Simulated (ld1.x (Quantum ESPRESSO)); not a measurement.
# Scattering properties, ultrasoft potential for actinium (Ac)

Ac (Z = 89), ultrasoft, made with ld1.x (Quantum ESPRESSO) 7.5 (PBE, fully relativistic). Core [Rn], reference 5f0 6d1 7s0 7p0 (charge +2). Waves: 7s (bound, empty): rcut 2.50, rcutus 3.34 bohr; 7s channel at 3.55 Ry: rcut 2.50, rcutus 3.34 bohr; 7p (bound, empty): rcut 3.50, rcutus 4.15 bohr; 7p channel at -0.05 Ry: rcut 3.50, rcutus 4.15 bohr; 6d (bound): rcut 3.45, rcutus 4.55 bohr; 6d channel at 0.3 Ry: rcut 3.45, rcutus 4.55 bohr; 5f (bound, empty): rcut 1.55, rcutus 2.15 bohr; 5f channel at 0.05 Ry: rcut 1.55, rcutus 2.15 bohr. Local part: all-electron potential smoothed inside 3.25 bohr (lloc = -1). Core correction: a·sin(br)/r model core inside 1.80 bohr. Augmentation charge: built from norm-conserving waves at rcut, not smoothed further.

Open shells are filled in proportion to 2j + 1 (rel_dist='average').

The phase is arctan(r·u′/u) with u = r·R(r), unwrapped; energies in Ry, scanned from -3 to 5 Ry. A pole is an energy at which the radial function vanishes at the test radius. The pseudo phase is shifted by a multiple of π to meet the all-electron one at the reference energy, and phase errors are pseudo minus all-electron; the curves can meet again beyond the range given. Levels narrower than the energy grid can be missing from the lists of poles. n/a: not evaluated, since a narrow level or a reset projector energy made the automatic matching unsafe.

| channel | radius (bohr) | reference energy (Ry) | poles, all-electron | poles, pseudo | unbroken range about the reference energy with phases within 0.05 rad | phase error 1 Ry above the reference energy (rad) |
| --- | --- | --- | --- | --- | --- | --- |
| s | 4.98 | -1.02 | -0.75, 1.67 | -0.75, -0.03, 1.51 | below -0.2 | -3.820 |
| p1/2 | 4.98 | -0.77 | -0.30, 2.25 | -0.30, 2.49 | n/a | n/a |
| p3/2 | 4.98 | -0.69 | -2.24, -0.04, 2.66 | -0.04, 2.37, 4.88 | -1.0 to 1.1 | -0.000 |
| d3/2 | 4.98 | -1.00 | -0.92, 0.93, 3.87 | -0.91, 1.14, 2.85 | -1.0 to -0.6 | +1.450 |
| d5/2 | 4.98 | -0.96 | -0.87, 1.00, 3.98 | -0.86, 1.00, 2.83 | -1.0 to -0.6 | +1.404 |
| f5/2 | 4.98 | -0.90 | -0.88, 0.53, 2.75 | -0.88, 0.53, 2.79 | below 1.4 | +0.000 |
| f7/2 | 4.98 | -0.87 | -0.85, 0.55, 2.78 | -0.85, 0.55, 2.83 | below 1.5 | +0.000 |

A Bessel basis up to 400 Ry misses an occupied level by 0.15 Ry, so cutoffs and ghosts were not judged. Its overlap operator is not positive definite in a basis up to 400 Ry (lowest eigenvalue s -0.19), so the file is unfit for use: the generalised eigenproblem breaks down once the basis is large enough, and its test numbers describe a broken file.

Phases in the f7/2 channel:

```
E (Ry)  all-electron   pseudo
 -3.00         1.444    1.444
 -2.76         1.438    1.438
 -2.52         1.430    1.430
 -2.28         1.421    1.421
 -2.04         1.409    1.409
 -1.80         1.395    1.395
 -1.56         1.376    1.376
 -1.32         1.347    1.347
 -1.08         1.293    1.293
 -0.84        -1.643   -1.643
 -0.60        -1.921   -1.921
 -0.36        -2.205   -2.205
 -0.12        -3.511   -3.511
  0.12        -4.426   -4.426
  0.36        -4.633   -4.633
  0.60        -4.731   -4.731
  0.84        -4.809   -4.808
  1.08        -4.909   -4.907
  1.32        -5.142   -5.133
  1.56        -6.503   -6.420
  1.80        -7.516   -7.499
  2.04        -7.698   -7.690
  2.28        -7.773   -7.767
  2.52        -7.818   -7.813
  2.76        -7.852   -7.846
  3.00        -7.882   -7.874
  3.24        -7.913   -7.902
  3.48        -7.952   -7.935
  3.72        -8.013   -7.979
  3.96        -8.147   -8.056
  4.20        -8.796   -8.255
  4.44       -10.499   -9.405
  4.68       -10.786  -10.596
  4.92       -10.874  -10.799
```

The calculation behind this took 2.8 s on one thread (processor not recorded).
